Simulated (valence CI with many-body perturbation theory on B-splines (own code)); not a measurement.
## E1 transitions of Sg⁹⁹⁺

Calculated by configuration interaction combined with many-body perturbation theory (CI+MBPT): five valence electrons over a frozen Dirac-Fock core [He], a basis of 11 s, 11 p, 10 d, 8 f, 5 g, 2 h functions for each j, with the one-electron correlation potential Σ1, the two-electron term Σ2, the three-electron term Σ3, Breit, model QED; selected CI, second order for the rest, scaled by the run's own slope (own B-spline code, finite nucleus).

The last digits are not significant, and no measured levels were compared; by estimate large intervals hold to a few tenths of a per cent, small ones and those within an open d or f shell to about a per cent. Among the levels kept, up to 5700 cm⁻¹ of a level comes from second order outside the variational space, and about a tenth of that is noise between levels of different J, which matters for small intervals.

Lines 151 to 200 of 599 in falling wavelength, among levels below 32988 eV, chosen from the strongest by gf and those to the six lowest levels. Wavelengths and rates use the calculated energies. Electric multipoles are in the length gauge, E1 and E2 with the static RPA response of the core. Weak lines are less certain than strong ones. Lines between different terms over intervals too small for the method are left out, as are lines whose strength nearly cancels. The highest levels of a list are the least certain.

Levels are named by their leading jj configuration (3d3/2^4 stands for four electrons in 3d with j = 3/2), which in mixed levels can hold well under half, so a name can repeat and another be missing. Letters in brackets count levels of one name in rising energy.

| λ vac (Å) | Upper | Lower | A (s⁻¹) | S (a.u.) with core polarisation | S without |
| --- | --- | --- | --- | --- | --- |
| 17.11 | (2s^2 2p1/2 2p3/2 3d5/2) J=1/2 | (2s^2 2p1/2 2p3/2 3p3/2) J=1/2 [a] | 2.59e+11 | 1.28e-03 | 1.28e-03 |
| 17.08 | (2s 2p1/2^2 2p3/2 3p3/2) J=5/2 [b] | (2s^2 2p1/2 2p3/2 3p3/2) J=5/2 [a] | 1.37e+11 | 2.02e-03 | 2.02e-03 |
| 17.05 | (2s^2 2p1/2 2p3/2 3d5/2) J=3/2 [b] | (2s^2 2p1/2 2p3/2 3p3/2) J=1/2 [a] | 1.26e+11 | 1.23e-03 | 1.23e-03 |
| 17.01 | (2s 2p1/2^2 2p3/2 3s) J=3/2 [b] | (2s^2 2p1/2 2p3/2 3s) J=5/2 | 9.78e+10 | 9.51e-04 | 9.52e-04 |
| 16.61 | (2s 2p1/2^2 2p3/2 3p3/2) J=3/2 [b] | (2s^2 2p1/2 2p3/2 3p3/2) J=3/2 [a] | 1.11e+11 | 1.00e-03 | 1.00e-03 |
| 16.33 | (2s 2p1/2^2 2p3/2 3p3/2) J=1/2 [b] | (2s^2 2p1/2 2p3/2 3p3/2) J=3/2 [a] | 1.84e+11 | 7.92e-04 | 7.93e-04 |
| 16.27 | (2s 2p1/2^2 2p3/2 3p3/2) J=1/2 [b] | (2s^2 2p1/2 2p3/2 3p3/2) J=1/2 [a] | 1.41e+11 | 6.00e-04 | 6.00e-04 |
| 15.74 | (2s 2p1/2^2 2p3/2^2) J=3/2 | (2s^2 2p1/2 2p3/2^2) J=5/2 | 1.77e+11 | 1.36e-03 | 1.36e-03 |
| 15.65 | (2s 2p1/2^2 2p3/2 3d5/2) J=3/2 [b] | (2s 2p1/2^2 2p3/2 3p3/2) J=1/2 [a] | 8.70e+10 | 6.58e-04 | 6.58e-04 |
| 15.54 | (2s 2p1/2^2 2p3/2 3d5/2) J=5/2 [b] | (2s 2p1/2^2 2p3/2 3p3/2) J=5/2 [a] | 3.50e+10 | 3.90e-04 | 3.90e-04 |
| 15.50 | (2s 2p1/2^2 2p3/2^2) J=1/2 | (2s^2 2p1/2 2p3/2^2) J=3/2 | 1.56e+07 | 5.72e-08 | 5.73e-08 |
| 15.45 | (2s 2p1/2^2 2p3/2^2) J=3/2 | (2s^2 2p1/2 2p3/2^2) J=3/2 | 4.82e+10 | 3.51e-04 | 3.51e-04 |
| 15.17 | (2p1/2^2 2p3/2^3) J=3/2 | (2s 2p1/2 2p3/2^3) J=5/2 | 2.95e+11 | 2.03e-03 | 2.04e-03 |
| 14.88 | (2s 2p1/2^2 2p3/2 3d5/2) J=3/2 [b] | (2s 2p1/2^2 2p3/2 3p3/2) J=3/2 [a] | 5.00e+10 | 3.25e-04 | 3.25e-04 |
| 14.48 | (2p1/2^2 2p3/2^3) J=3/2 | (2s 2p1/2 2p3/2^3) J=3/2 [a] | 6.57e+10 | 3.94e-04 | 3.94e-04 |
| 11.73 | (2s^2 2p1/2^2 4d3/2) J=3/2 | (2s^2 2p1/2^2 4p1/2) J=1/2 | 1.55e+13 | 4.93e-02 | 4.93e-02 |
| 11.52 | (2s^2 2p1/2^2 4p3/2) J=3/2 | (2s^2 2p1/2^2 4s) J=1/2 | 1.84e+13 | 5.55e-02 | 5.55e-02 |
| 8.519 | (2s^2 2p1/2^2 6p1/2) J=1/2 | (2s^2 2p1/2^2 5d3/2) J=3/2 | 3.30e+13 | 2.01e-02 | 2.01e-02 |
| 8.497 | (2s^2 2p1/2^2 6s) J=1/2 | (2s^2 2p1/2^2 5p3/2) J=3/2 | 5.19e+13 | 3.14e-02 | 3.14e-02 |
| 7.629 | (2s^2 2p1/2^2 6p3/2) J=3/2 | (2s^2 2p1/2^2 5d5/2) J=5/2 | 1.46e+13 | 1.28e-02 | 1.28e-02 |
| 7.618 | (2s^2 2p1/2^2 6d3/2) J=3/2 | (2s^2 2p1/2^2 5f5/2) J=5/2 | 6.83e+12 | 5.96e-03 | 5.96e-03 |
| 7.545 | (2s^2 2p1/2^2 6d5/2) J=5/2 | (2s^2 2p1/2^2 5f7/2) J=7/2 | 5.07e+12 | 6.44e-03 | 6.44e-03 |
| 7.520 | (2s^2 2p1/2^2 6f5/2) J=5/2 | (2s^2 2p1/2^2 5g7/2) J=7/2 | 1.55e+12 | 1.95e-03 | 1.95e-03 |
| 7.520 | (2s^2 2p1/2^2 6f7/2) J=7/2 | (2s^2 2p1/2^2 5g9/2) J=9/2 | 1.34e+12 | 2.25e-03 | 2.25e-03 |
| 7.438 | (2s^2 2p1/2^2 6h9/2) J=9/2 | (2s^2 2p1/2^2 5g9/2) J=9/2 | 3.60e+12 | 7.31e-03 | 7.31e-03 |
| 7.388 | (2s^2 2p1/2^2 6h11/2) J=11/2 | (2s^2 2p1/2^2 5g9/2) J=9/2 | 1.64e+14 | 3.92e-01 | 3.92e-01 |
| 7.380 | (2s^2 2p1/2^2 6g7/2) J=7/2 | (2s^2 2p1/2^2 5f7/2) J=7/2 | 3.97e+12 | 6.30e-03 | 6.30e-03 |
| 7.317 | (2s^2 2p1/2^2 6d5/2) J=5/2 | (2s^2 2p1/2^2 5f5/2) J=5/2 | 2.06e+11 | 2.39e-04 | 2.39e-04 |
| 7.308 | (2s^2 2p1/2^2 6h9/2) J=9/2 | (2s^2 2p1/2^2 5g7/2) J=7/2 | 1.63e+14 | 3.14e-01 | 3.14e-01 |
| 7.304 | (2s^2 2p1/2^2 6g9/2) J=9/2 | (2s^2 2p1/2^2 5f7/2) J=7/2 | 1.11e+14 | 2.13e-01 | 2.13e-01 |
| 7.242 | (2s^2 2p1/2^2 6f5/2) J=5/2 | (2s^2 2p1/2^2 5d5/2) J=5/2 | 4.98e+12 | 5.60e-03 | 5.60e-03 |
| 7.161 | (2s^2 2p1/2^2 6g7/2) J=7/2 | (2s^2 2p1/2^2 5f5/2) J=5/2 | 1.08e+14 | 1.57e-01 | 1.57e-01 |
| 7.120 | (2s^2 2p1/2^2 6p3/2) J=3/2 | (2s^2 2p1/2^2 5d3/2) J=3/2 | 1.15e+12 | 8.22e-04 | 8.22e-04 |
| 7.118 | (2s^2 2p1/2^2 6f7/2) J=7/2 | (2s^2 2p1/2^2 5d5/2) J=5/2 | 7.11e+13 | 1.01e-01 | 1.01e-01 |
| 6.971 | (2s^2 2p1/2^2 6d3/2) J=3/2 | (2s^2 2p1/2^2 5p3/2) J=3/2 | 8.10e+12 | 5.41e-03 | 5.41e-03 |
| 6.782 | (2s^2 2p1/2^2 6f5/2) J=5/2 | (2s^2 2p1/2^2 5d3/2) J=3/2 | 6.48e+13 | 5.99e-02 | 5.99e-02 |
| 6.718 | (2s^2 2p1/2^2 6d5/2) J=5/2 | (2s^2 2p1/2^2 5p3/2) J=3/2 | 3.94e+13 | 3.53e-02 | 3.53e-02 |
| 6.321 | (2s^2 2p1/2^2 6s) J=1/2 | (2s^2 2p1/2^2 5p1/2) J=1/2 | 1.31e+13 | 3.26e-03 | 3.26e-03 |
| 6.146 | (2s^2 2p1/2^2 6p1/2) J=1/2 | (2s^2 2p1/2^2 5s) J=1/2 | 3.19e+13 | 7.31e-03 | 7.31e-03 |
| 6.034 | (2s^2 2p1/2 2p3/2 3d3/2) J=5/2 [b] | (2s 2p1/2^2 2p3/2 3s) J=3/2 [b] | 2.06e+11 | 1.34e-04 | 1.34e-04 |
| 5.436 | (2s^2 2p1/2^2 6d3/2) J=3/2 | (2s^2 2p1/2^2 5p1/2) J=1/2 | 1.39e+13 | 4.40e-03 | 4.40e-03 |
| 5.383 | (2s^2 2p1/2^2 6p3/2) J=3/2 | (2s^2 2p1/2^2 5s) J=1/2 | 4.63e+12 | 1.42e-03 | 1.42e-03 |
| 5.093 | (2s 2p1/2^2 2p3/2 3p3/2) J=3/2 [a] | (2s 2p1/2^2 2p3/2 3s) J=3/2 [b] | 8.07e+11 | 2.10e-04 | 2.10e-04 |
| 5.048 | (2s 2p1/2^2 2p3/2 3p3/2) J=3/2 [a] | (2s 2p1/2^2 2p3/2 3s) J=1/2 | 7.99e+11 | 2.03e-04 | 2.03e-04 |
| 5.033 | (2s 2p1/2^2 2p3/2 3p3/2) J=5/2 [a] | (2s 2p1/2^2 2p3/2 3s) J=3/2 [b] | 3.82e+12 | 1.44e-03 | 1.44e-03 |
| 5.008 | (2s 2p1/2^2 2p3/2 3p3/2) J=1/2 [a] | (2s 2p1/2^2 2p3/2 3s) J=3/2 [b] | 7.31e+12 | 9.06e-04 | 9.07e-04 |
| 5.006 | (2s^2 2p1/2 2p3/2 3d3/2) J=3/2 [a] | (2s^2 2p1/2 2p3/2 3p1/2) J=3/2 [b] | 4.03e+12 | 9.98e-04 | 9.98e-04 |
| 4.976 | (2s^2 2p1/2 2p3/2 3d3/2) J=1/2 [a] | (2s^2 2p1/2 2p3/2 3p1/2) J=3/2 [b] | 1.86e+12 | 2.26e-04 | 2.26e-04 |
| 4.965 | (2s 2p1/2^2 2p3/2 3p3/2) J=1/2 [a] | (2s 2p1/2^2 2p3/2 3s) J=1/2 | 5.76e+12 | 6.96e-04 | 6.96e-04 |
| 4.946 | (2s^2 2p1/2 2p3/2 3d3/2) J=5/2 [b] | (2s^2 2p1/2 2p3/2 3p1/2) J=3/2 [b] | 3.00e+13 | 1.07e-02 | 1.07e-02 |

Run time: a run of the calculation behind this needed 95 s (wall time) on one thread of Arm Neoverse V1. The host was shared, so the time is rough.
